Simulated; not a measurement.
Tb54+, configuration [Ne] 3s1 (the NIST ground configuration).

All-electron calculation, scalar-relativistic Kohn-Sham, r2SCAN, spin-polarised, spherical densities, finite nucleus; open shells are filled with parallel spins first (spin-orbit coupling, left out, can overturn this in heavy ions); meta-GGA in the generalised Kohn-Sham scheme; Fermi nuclear charge, rms radius 5.06 fm. Program: a radial shooting solver on a logarithmic mesh with Libxc functionals.

Energy parts (eV):
part                      energy
total                 -231558.07
kinetic                254240.11
electron-nucleus      -502787.69
Hartree                 20262.18
exchange-correlation    -3272.68

Orbitals (lengths in bohr, moments of r in powers of bohr; <r^-3> diverges for s and p1/2; r(max) is where P^2 peaks):
orbital  occ.  eigenvalue (eV)      <r>   r(max)  <1/r>  <r^-3>
1s up       1        -56129.69  0.02149  0.01364  73.14       -
1s down     1        -56126.17  0.02149  0.01364  73.13       -
2s up       1        -12580.29  0.08994  0.07682  17.29       -
2s down     1        -12577.03  0.08994  0.07684  17.28       -
2p up       3        -11656.96  0.07927  0.06212  16.06   12550
2p down     3        -11653.16  0.07925  0.06213  16.06   12550
3s up       1        -5186.269   0.2152   0.2049  7.089       -
3s down     0        -5126.670   0.2153   0.2049  7.104       -

The highest occupied level is 3s up at -5186.3 eV. The density falls to 0.001 e/bohr^3 at r = 0.57 bohr. For comparison, the ionisation energy in NIST's Atomic Spectra Database is 5217 eV (theoretical). In exact Kohn-Sham theory the highest level is minus the ionisation energy, but local and semilocal functionals leave it too shallow, through self-interaction and a potential that decays too fast; potentials with the right tail come closer. Summed over all electrons, <r^2> = 0.1188 bohr^2, which gives a Langevin (diamagnetic) susceptibility term of -0.0941 x 10^-6 cm^3/mol. Spin moment in Bohr magnetons: 1. The spin density at the nucleus is 10905 e/bohr^3 (1s 60, 2s 21, 3s 10824).

Timing: the calculation behind this needed 0.07 s of wall time on one thread (processor not recorded).
